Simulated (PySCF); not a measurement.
Static polarisabilities and like-pair C6 coefficients by linear response at wB97X-D/def2-SVPD (PySCF, frozen core in the response, non-relativistic, gas phase), PBE0-D3(BJ)/def2-SVP geometries, one conformer each; atomic units unless stated.

```csv
label,species,α,C6
P,`CB(B)C`,55.9,1214
Q,`O=[N+]([O-])C1CCCC1`,72.3,2440
R,`O=CN1CCOCC1`,73.6,2459
S,`CN(C(C)(C)C)C=O`,84.5,3228
T,`C1(CC1)=CC`,62.1,1526
U,`COC[C@@H](C#N)OC`,74.2,2533
```

**Question.** Estimate the unlike-pair coefficients by the rule C6(AB) = 2·C6(AA)·C6(BB) / [C6(AA)·αB/αA + C6(BB)·αA/αB], and compare with the geometric mean, for PQ, PR, PS, PT, PU, QS, RU and ST.

**Answer.** 
| pair | combination rule | geometric mean | ratio |
| --- | --- | --- | --- |
| PQ | 1714 | 1721 | 0.996 |
| PR | 1722 | 1727 | 0.997 |
| PS | 1974 | 1979 | 0.997 |
| PT | 1361 | 1361 | 1.000 |
| PU | 1747 | 1753 | 0.996 |
| QS | 2806 | 2806 | 1.000 |
| RU | 2495 | 2495 | 1.000 |
| ST | 2214 | 2219 | 0.998 |

The rule is exact for one-pole polarisabilities and never exceeds the geometric mean; the two meet where both partners have the same effective excitation energy. These unlike-pair values are estimates, not computed integrals.

Time and hardware: 6 timed runs behind this (TDDFT wB97X-D/def2-SVPD; inputs of 12 to 21 atoms) took 24 s to 2.4 min of wall time each (median 55 s), on one thread of AMD EPYC 7B13 or Arm Neoverse V1 (where recorded). Some hosts were shared with other jobs.
